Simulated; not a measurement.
`C[O][In]([CH3])[NH2]` + silanol → `[CH3][In]([NH2])[O][SiH3]` + CH₃OH  (ligand exchange at the In–O bond)

Isolated molecules relaxed with PBE0-D4/def2-TZVP; ΔE leaves out vibrations. CCSD(T)/CBS is the MP2 limit (def2-TZVPP, def2-QZVPP) plus CCSD(T) − MP2 in def2-TZVPP, frozen cores. This one scheme is used for every species. Functionals use def2-TZVPP. B3LYP here is the variant with VWN-RPA as its local correlation; programs differ in this. HSE06 is defined as in plane-wave codes. Elements past krypton have def2 core potentials. For In outer-core shells are correlated without core-valence functions, which leaves a few kJ/mol of doubt a bond. One conformer a species, not always the lowest.

```tsv
level	ΔE (kcal/mol)	difference from CCSD(T)/CBS
PBE-D4	-6.2	1.4
revPBE-D4	-6.1	1.5
BLYP-D4	-6.3	1.3
r2SCAN-D4	-7.0	0.6
B97M-V	-7.7	-0.1
PBE0-D4	-7.3	0.3
B3LYP-D4	-7.2	0.4
r2SCANh-D4	-7.3	0.3
r2SCAN0-D4	-7.7	-0.1
HSE06-D4	-7.3	0.3
BHLYP-D4	-8.4	-0.8
CAM-B3LYP-D4	-7.3	0.3
ωB97X-V	-7.3	0.3
ωB97M-V	-7.3	0.3
B2PLYP	-7.1	0.5
PBE-QIDH	-7.7	-0.1
PBE	-6.0	1.6
revPBE	-6.0	1.6
BLYP	-5.9	1.7
r2SCAN	-6.9	0.7
PBE0	-7.0	0.6
B3LYP	-6.8	0.8
r2SCANh	-7.2	0.4
r2SCAN0	-7.6	0.0
HSE06	-7.0	0.6
LC-ωPBE	-7.2	0.4
RPA@PBE/def2-TZVPP	-7.4	0.2
HF/def2-SVP	-9.6	-2.0
MP2/def2-SVP	-8.5	-0.9
CCSD/def2-SVP	-8.6	-1.0
CCSD(T)/def2-SVP	-8.4	-0.8
HF/def2-TZVPP	-9.0	-1.4
MP2/def2-TZVPP	-7.5	0.1
SCS-MP2/def2-TZVPP	-7.8	-0.2
CCSD/def2-TZVPP	-7.8	-0.2
CCSD(T)/def2-TZVPP	-7.6	0.0
HF/def2-QZVPP	-9.1	-1.5
MP2/def2-QZVPP	-7.6	0.0
HF/CBS(def2)	-9.1	-1.5
MP2/CBS(def2)	-7.5	0.1
CCSD(T)/CBS	-7.6	0
```

Largest T1 diagnostic among the species: 0.015.

Leaving LDA and LC-ωPBE aside and taking each functional with its dispersion term where it has one, the values spread over 2.3 kcal/mol, from BHLYP-D4 to revPBE-D4. At CCSD(T), def2-SVP lies −0.8 kcal/mol from the extrapolated value and def2-TZVPP −0.0 kcal/mol.

CCSD(T)/CBS has its own doubt, a few kJ/mol and more with outer-core shells, so smaller differences from it don't rank the levels.

Wall-clock times of runs on species here (6 to 13 atoms): revPBE-D4/def2-TZVPP single point (4 runs), 0.8 to 12 s each on 2 threads, plus one NVIDIA H100 GPU for 2 of the runs; PBE-D4/def2-TZVPP single point (4 runs), 1.1 to 5.5 s each on 2 threads, plus one NVIDIA H100 GPU for 2 of the runs; LC-wPBE/def2-TZVPP single point (2 runs), 1.8 to 6.5 s each on one NVIDIA H100 GPU, with 2 threads; CCSD(T)/def2-QZVPP single point, 87 s on 2 threads. The processor was AMD EPYC 7R13 (where recorded). Some hosts and some GPUs were shared with other jobs. The program was a development build.
